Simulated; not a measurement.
Program: an electronic-structure code.

input.yaml

```yaml
crystal:
  periodic: [false, false, false]
  atoms:
    - { symbol: B, position_ang: [-0.89334, 1.04195, -0.02776] }
    - { symbol: Si, position_ang: [0.52712, -0.21002, 0.37155] }
    - { symbol: O, position_ang: [1.57809, -0.22435, 1.46256] }
    - { symbol: O, position_ang: [0.43206, -1.38244, -0.75561] }
    - { symbol: H, position_ang: [-0.71729, 1.96695, -0.72097] }
    - { symbol: H, position_ang: [-1.95462, 0.93641, 0.45349] }
    - { symbol: H, position_ang: [1.02798, -2.1285, -0.78326] }
magnetization:
  spin_polarized: true
  initial_magnetization: 1
basis:
  gaussian: { orbitals: def2-SVP }
hamiltonian:
  xc: revpbe
  dispersion: d4
neb:
  order_check: false
  images: 5
  f_tol: 0.05
  max_iterations: 8
  final_atoms:
    - { symbol: B, position_ang: [-0.89334, 1.04195, -0.02776] }
    - { symbol: Si, position_ang: [0.52712, -0.21002, 0.37155] }
    - { symbol: O, position_ang: [1.57809, -0.22435, 1.46256] }
    - { symbol: O, position_ang: [0.43206, -1.38244, -0.75561] }
    - { symbol: H, position_ang: [-0.71729, 1.96695, -0.72097] }
    - { symbol: H, position_ang: [0.5211, 0.62096, 1.54758] }
    - { symbol: H, position_ang: [1.02798, -2.1285, -0.78326] }
  initial_path:
    images:
      - { positions_ang: [[-0.89334, 1.04195, -0.02776], [0.52712, -0.21002, 0.37155], [1.57809, -0.22435, 1.46256], [0.43206, -1.38244, -0.75561], [-0.71729, 1.96695, -0.72097], [-1.95462, 0.93641, 0.45349], [1.02798, -2.1285, -0.78326]] }
      - { positions_ang: [[-0.93755082, 1.06270665, -0.16540178], [0.43494031, -0.19190862, 0.34293266], [1.37745642, -0.2159336, 1.51332442], [0.44399624, -1.35344933, -0.78970099], [-0.70552985, 1.99433566, -0.82643782], [-1.65099443, 0.80297047, 0.69655486], [1.03768213, -2.09872124, -0.77127134]] }
      - { positions_ang: [[-0.98176165, 1.0834633, -0.30304356], [0.34276061, -0.17379724, 0.31431532], [1.17682285, -0.2075172, 1.56408885], [0.45593249, -1.32445866, -0.82379199], [-0.69376971, 2.02172132, -0.93190565], [-1.34736886, 0.66953094, 0.93961971], [1.04738427, -2.06894247, -0.75928268]] }
      - { positions_ang: [[-1.02597247, 1.10421995, -0.44068535], [0.25058092, -0.15568586, 0.28569798], [0.97618927, -0.1991008, 1.61485327], [0.46786873, -1.29546799, -0.85788298], [-0.68200956, 2.04910699, -1.03737347], [-1.04374329, 0.53609141, 1.18268457], [1.0570864, -2.03916371, -0.74729403]] }
      - { positions_ang: [[-0.98176165, 1.0834633, -0.30304356], [0.34276061, -0.17379724, 0.31431532], [1.17682285, -0.2075172, 1.56408885], [0.45593249, -1.32445866, -0.82379199], [-0.69376971, 2.02172132, -0.93190565], [-0.52212886, 0.56438094, 1.30431638], [1.04738427, -2.06894247, -0.75928268]] }
      - { positions_ang: [[-0.93755082, 1.06270665, -0.16540178], [0.43494031, -0.19190862, 0.34293266], [1.37745642, -0.2159336, 1.51332442], [0.44399624, -1.35344933, -0.78970099], [-0.70552985, 1.99433566, -0.82643782], [-0.00051443, 0.59267047, 1.42594819], [1.03768213, -2.09872124, -0.77127134]] }
      - { positions_ang: [[-0.89334, 1.04195, -0.02776], [0.52712, -0.21002, 0.37155], [1.57809, -0.22435, 1.46256], [0.43206, -1.38244, -0.75561], [-0.71729, 1.96695, -0.72097], [0.5211, 0.62096, 1.54758], [1.02798, -2.1285, -0.78326]] }
```

Run as:

```bash
$ dft run input.yaml --threads 1 --pin off --max-ram 2048MiB --backend cpu --events-out ev --progress --plain --runs-dir out
```

**Question.** What does the program answer?

**Answer.** The program refused the input.

```
Error: a molecule whose nuclei and cores have a total charge of 38 cannot have a net charge of 0 together with 1 unpaired electrons
```

Run time: the revPBE-D4/def2-SVP path search behind this (7 atoms in its input) lasted 0.04 s of wall time on one thread of Arm Neoverse N1. The host was shared, so the time is rough. The program was a development build.
